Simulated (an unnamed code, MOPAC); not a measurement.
Molecule: CNO, charge 0, multiplicity 2. SMILES: [N]=C=O
Geometry: optimised at B3LYP-D3(BJ)/def2-TZVP (unnamed code).

Wanted: vertical ionisation energy to the triplet, in eV. Set-up: UHF or UKS for open shells; no spin-orbit coupling; non-relativistic; no dispersion term unless named; 6-31G* and kin with 6d, 5d where marked; each state is the SCF solution reached for its charge and spin. Ab initio and DFT rows: single points at B3LYP-D3(BJ) geometries (unnamed code). Semi-empirical rows: differences of heats of formation at the shared geometry for vertical values.

```
species            coefficient  E at B3LYP/6-31G* (unnamed code), Eh  E at PBE/def2-TZVPD (unnamed code), Eh  heat of formation at MNDO (MOPAC), kcal/mol
-----------------  -----------  ------------------------------  --------------------------------  -------------------------------------------
charge 1, triplet           +1                      -167.55992                        -167.45445                                       287.06
charge 0, doublet           -1                      -168.00082                        -167.89593                                        32.90
```

 1 Eh = 27.2114 eV and 1 eV = 23.0605 kcal/mol.

Question: Work the quantity out at each level.

Answer: 
- B3LYP/6-31G*: the sum of coefficient times E is 0.44090 Eh, or 11.998 eV. Result: 12.00 eV.
- PBE/def2-TZVPD: the sum of coefficient times E is 0.44148 Eh, or 12.013 eV. Result: 12.01 eV.
- MNDO: the sum of coefficient times heat of formation is 254.16 kcal/mol, or 11.02 eV.
